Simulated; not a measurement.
The numbers below are computed, except where a source is named.
Correlation energies from several functionals, in hartree. Species: Ne [Ne]; Li+ [He]; Hg+ [Xe] 4f14 5d10 6s1; Tc+ [Kr] 4d5 5s1; Cs+ [Xe]. Code: a radial shooting solver on a logarithmic mesh with Libxc functionals. Model: non-relativistic Kohn-Sham, PBE, spin-polarised, spherical densities, point nucleus. Every spin shell is full or empty, so the densities are truly spherical. Functionals are evaluated on that one density, not self-consistently.

PW92: Ne -0.74030; Li+ -0.13413; Hg+ -8.2787; Tc+ -3.8810; Cs+ -5.2404
VWN5: Ne -0.74387; Li+ -0.13477; Hg+ -8.3126; Tc+ -3.8990; Cs+ -5.2627
PZ: Ne -0.73766; Li+ -0.13351; Hg+ -8.2848; Tc+ -3.8727; Cs+ -5.2411
PBE: Ne -0.34699; Li+ -0.044146; Hg+ -4.8776; Tc+ -2.1176; Cs+ -2.9490
PBEsol: Ne -0.40839; Li+ -0.055988; Hg+ -5.4567; Tc+ -2.4084; Cs+ -3.3312
P86: Ne -0.38520; Li+ -0.044681; Hg+ -5.4754; Tc+ -2.4006; Cs+ -3.3439
PW91: Ne -0.37838; Li+ -0.049990; Hg+ -5.2314; Tc+ -2.2954; Cs+ -3.1838
TPSS: Ne -0.35036; Li+ -0.045239; Hg+ -4.8741; Tc+ -2.1154; Cs+ -2.9509
revTPSS: Ne -0.36123; Li+ -0.047978; Hg+ -4.9142; Tc+ -2.1422; Cs+ -2.9853
SCAN: Ne -0.34404; Li+ -0.040212; Hg+ -4.9089; Tc+ -2.1183; Cs+ -2.9371
r2SCAN: Ne -0.34622; Li+ -0.040212; Hg+ -4.9228; Tc+ -2.1350; Cs+ -2.9562
B95: Ne -0.38777; Li+ -0.049905; Hg+ -6.0461; Tc+ -2.5573; Cs+ -3.6079
Tao-Mo: Ne -0.31120; Li+ -0.030653; Hg+ -4.7689; Tc+ -2.0352; Cs+ -2.8514

Timing: 5 timed runs behind this took 0.08 to 0.32 s of wall time each (median 0.22 s), on one thread (processor not recorded).
